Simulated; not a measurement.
`[NH2][Al]([OH])[CH2][SiH3]` + `C=CCS` → `[NH2][Al]([OH])[SH]` + `C=CCC[SiH3]`  (formal exchange of groups at the Al–C bond)

Calculated with an electronic-structure code (gas phase, PBE0-D4/def2-TZVP geometries, no zero-point term in ΔE). CBS: MP2 limit from def2 TZ/QZ plus the TZ coupled-cluster correction, frozen cores. Functionals use def2-TZVPP. B3LYP here is the variant with VWN-RPA as its local correlation; programs differ in this. One conformer a species, not always the lowest.

`[NH2][Al]([OH])[CH2][SiH3]`:

Cartesian coordinates in Å:
```
N -0.961 1.892 0.017
Al -1.128 0.149 0.257
O -2.636 -0.623 0.143
C 0.430 -0.940 0.649
Si 1.849 -0.693 -0.530
H -1.701 2.545 -0.180
H -0.076 2.373 0.041
H -3.457 -0.185 -0.071
H 0.131 -1.993 0.650
H 0.783 -0.704 1.660
H 1.426 -0.975 -1.930
H 2.321 0.720 -0.480
H 3.019 -1.566 -0.227
```

`C=CCS`:

Cartesian coordinates in Å:
```
C 0.090 -1.359 0.980
C 0.174 -0.596 -0.100
C 0.227 0.890 -0.078
S -1.213 1.677 -0.871
H 0.052 -0.927 1.976
H 0.053 -2.439 0.910
H 0.203 -1.060 -1.084
H 0.218 1.262 0.949
H 1.132 1.268 -0.558
H -0.935 1.284 -2.124
```

`[NH2][Al]([OH])[SH]`:

Z-matrix (Å, degrees):
```
N
Al 1 1.761
H 1 1.006 2 125.7
H 1 1.007 2 124.1 3 -180.0
O 2 1.693 1 123.7 3 -0.0
S 2 2.178 1 119.4 3 -179.9
H 5 0.955 2 125.1 1 0.1
H 6 1.344 2 91.5 1 179.9
```

`C=CCC[SiH3]`:

Cartesian coordinates in Å:
```
C -0.465 0.266 -2.199
C 0.098 0.855 -1.154
C 1.107 0.222 -0.254
C 0.635 0.148 1.203
Si -0.938 -0.852 1.461
H -1.202 0.775 -2.810
H -0.207 -0.750 -2.482
H -0.194 1.873 -0.901
H 1.338 -0.783 -0.622
H 2.040 0.796 -0.298
H 0.470 1.157 1.599
H 1.421 -0.294 1.825
H -0.838 -2.155 0.747
H -2.144 -0.136 0.970
H -1.121 -1.123 2.914
```

Task: Is it downhill or uphill in electronic energy at CCSD(T)/CBS, and by how much? (Estimate.)

Result: Computed: Downhill: ΔE = -99.0 kJ/mol.

Task: What do these levels give: PBE0-D4, B3LYP-D4, B2PLYP, PBE0, HF/def2-TZVPP, MP2/def2-TZVPP, CCSD/def2-TZVPP, HF/def2-QZVPP, MP2/def2-QZVPP, SCS-MP2/def2-QZVPP, MP2/CBS(def2), CCSD/CBS(def2)? (Best estimate.)

Result: The calculation gave: PBE0-D4 -97.6, B3LYP-D4 -96.1, B2PLYP -96.5, PBE0 -96.0, HF/def2-TZVPP -106.3, MP2/def2-TZVPP -100.9, CCSD/def2-TZVPP -101.0, HF/def2-QZVPP -105.2, MP2/def2-QZVPP -100.3, SCS-MP2/def2-QZVPP -99.5, MP2/CBS(def2) -100.4, CCSD/CBS(def2) -100.5 kJ/mol.

Largest T1 diagnostic among the species: 0.011.

In def2-TZVPP, CCSD(T) changes the Hartree–Fock value by +6.8 kJ/mol (the triples alone add +1.5 kJ/mol) and MP2 changes it by +5.4 kJ/mol. From PBE to PBE0 (25 % exact exchange), in def2-TZVPP and without D4, ΔE moves by −5.5 kJ/mol.

Wall-clock times of runs on species here (8 to 15 atoms): PBE0-D4/def2-TZVPP single point (4 runs), 1.2 to 4 s each; B3LYP-D4/def2-TZVPP single point (4 runs), 1.8 to 6.5 s each; MP2/def2-QZVPP single point (4 runs), 6.5 to 37 s each; PBE0-D4/def2-TZVP relaxation (4 runs), 14 to 37 s each; PBE0-D4/def2-TZVP vibrational analysis (3 runs), 40 s to 3.4 min each; CCSD(T)/def2-TZVPP single point (4 runs), 20 s to 14 min each. They ran on 2 to 4 threads of Arm Neoverse V1 or Arm Neoverse V2 (where recorded). Some hosts were shared, so the times are rough. The program was a development build.
